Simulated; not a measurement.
Problem. Coulomb parameter of the 5d shell of neutral hafnium in the model configuration [Xe] 4f14 5d1 6s2 6p1, as a second difference U = [E(n + 0.5) + E(n - 0.5) - 2 E(n)] / (0.5)^2 with all orbitals relaxed. "Bare": the charge of the atom changes with n. "Screened": the 6p shell takes up the change at fixed total charge, which measures U(5d,5d) + U(6p,6p) - 2 U(5d,6p). Calculated with a radial shooting solver on a logarithmic mesh with Libxc functionals: scalar-relativistic Kohn-Sham, PBE, spin-unpolarised, spherical densities, point nucleus. Estimate both.

Solution. U(bare) = 7.417 eV, U(screened by 6p) = 1.532 eV, against the Slater integral F0(5d,5d) = 11.009 eV with frozen orbitals. The step up makes a negative ion, whose loosely bound charge lowers the bare value.

Timing: 5 timed runs behind this took 0.24 to 0.27 s of wall time each (median 0.24 s), on one thread (processor not recorded).
